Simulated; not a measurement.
Reaction (ligand exchange at the Sn–Cl bond): `C[NH][SnH]([F])[Cl]` + CH₃OH → `C[NH][SnH]([F])[O]C` + HCl

Calculated with an electronic-structure code (gas phase, PBE0-D4/def2-TZVP geometries, no zero-point term in ΔE). CBS: MP2 limit from def2 TZ/QZ plus the TZ coupled-cluster correction, frozen cores. This one scheme is used for every species. Functionals use def2-TZVPP. B3LYP here is the variant with VWN-RPA as its local correlation; programs differ in this. def2 core potentials past Kr. For Sn outer-core shells are correlated without core-valence functions, which leaves a few kJ/mol of doubt a bond. Each species was taken in one conformer, which may not be the lowest.

| level | ΔE (eV) |
| --- | --- |
| PBE-D4 | 0.76 |
| B3LYP-D4 | 0.75 |
| B3LYP | 0.79 |
| SCS-MP2/def2-QZVPP | 0.71 |

Q: What does CCSD(T)/CBS give? (Best estimate.)

A: the program gave: +0.71 eV. The listed levels differ from it by 0.05, 0.04, 0.08, 0.00 eV.

Largest T1 diagnostic among the species: 0.013.

From PBE to PBE0 (25 % exact exchange), in def2-TZVPP and without D4, ΔE moves by +0.05 eV. The D4 term adds −0.04 eV with B3LYP and −0.02 eV with PBE0; it sums over pairs of atoms, weighted by their polarisabilities, and B3LYP, whose exchange is more repulsive, gets the larger term. In def2-TZVPP, CCSD(T) changes the Hartree–Fock value by −0.20 eV (the triples alone add −0.02 eV) and MP2 changes it by −0.18 eV.

CCSD(T)/CBS has its own doubt, a few kJ/mol and more with outer-core shells, so smaller differences from it don't rank the levels.

Wall times of runs on species here (2 to 14 atoms): PBE0-D4/def2-TZVPP single point (4 runs), 0.2 to 3.1 s each on 2 to 4 threads, plus one NVIDIA H100 GPU for one of the runs; CCSD(T)/def2-QZVPP single point (2 runs), 0.95 to 87 s each on 2 threads. They ran on AMD EPYC 7B13 or AMD EPYC 7R13 (where recorded). Some hosts and some GPUs were shared, and the program was a development build.
